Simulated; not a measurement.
Pa XXXIV, configuration [Kr] 4d10 4f12. All-electron calculation, Dirac Kohn-Sham, relativistic LDA (MacDonald-Vosko exchange, VWN5 correlation), spin-unpolarised, spherical densities, finite nucleus; open shells fill j = l - 1/2 first; Fermi nuclear charge, rms radius 5.6995 fm. Program: a radial shooting solver on a logarithmic mesh with Libxc functionals.

Unscreened Slater integrals over Kohn-Sham orbitals (hartree). Large and small components are both included.

integral           value
F0(4f7/2,4f7/2)   2.6627
F2(4f7/2,4f7/2)   1.3971
F4(4f7/2,4f7/2)  0.90814
F6(4f7/2,4f7/2)  0.66322
F0(4f7/2,4f5/2)   2.6796
F2(4f7/2,4f5/2)   1.4037
F4(4f7/2,4f5/2)  0.91186
G2(4f7/2,4f5/2)   1.3905
G4(4f7/2,4f5/2)  0.90366
G6(4f7/2,4f5/2)  0.65990
F0(4f7/2,4d5/2)   2.5714
F2(4f7/2,4d5/2)   1.2822
F4(4f7/2,4d5/2)  0.83217
G1(4f7/2,4d5/2)   1.3636
G3(4f7/2,4d5/2)  0.92238
G5(4f7/2,4d5/2)  0.67204
F0(4f7/2,4d3/2)   2.6093
F2(4f7/2,4d3/2)   1.3067
G3(4f7/2,4d3/2)  0.94704
G5(4f7/2,4d3/2)  0.68806
F0(4f5/2,4f5/2)   2.6970
F2(4f5/2,4f5/2)   1.4108
F4(4f5/2,4f5/2)  0.91603
F0(4f5/2,4d5/2)   2.5862
F2(4f5/2,4d5/2)   1.2830
F4(4f5/2,4d5/2)  0.83064
G1(4f5/2,4d5/2)   1.3509
G3(4f5/2,4d5/2)  0.91432
G5(4f5/2,4d5/2)  0.66628
F0(4f5/2,4d3/2)   2.6249
F2(4f5/2,4d3/2)   1.3085
G1(4f5/2,4d3/2)   1.4115
G3(4f5/2,4d3/2)  0.94912
F0(4d5/2,4d5/2)   2.5266
F2(4d5/2,4d5/2)   1.2884
F4(4d5/2,4d5/2)  0.87234
F0(4d5/2,4d3/2)   2.5608
F2(4d5/2,4d3/2)   1.3019
G2(4d5/2,4d3/2)   1.2927
G4(4d5/2,4d3/2)  0.87548
F0(4d3/2,4d3/2)   2.5970
F2(4d3/2,4d3/2)   1.3187

Timing: the calculation behind this needed 0.1 s (wall time) on one thread (processor not recorded).
